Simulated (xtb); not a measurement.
CdCl, charge +1, singlet, at a GFN2-xTB geometry (such geometries of metal compounds can be far from the true shape).

xtb was given this input:
```
$ xtb mol.xyz --gfn 2 --chrg 1 --ohess --json

# file mol.xyz
2

Cd    -0.00000000    -0.00000000    -0.57706447
Cl     0.00000000     0.00000000     1.62935850
```

Problem. What does this run give for the total energy at the end of the optimisation, HOMO-LUMO gap, zero-point energy, harmonic frequencies (imaginary ones negative)?

Solution. 
```json
{
  "total_energy_at_the_end_of_the_optimisation": "-4.654291 Ha",
  "HOMO-LUMO gap": "2.15 eV",
  "zero_point_energy": "0.5 kcal/mol",
  "harmonic frequencies (imaginary ones negative)": "324 cm⁻¹"
}
```
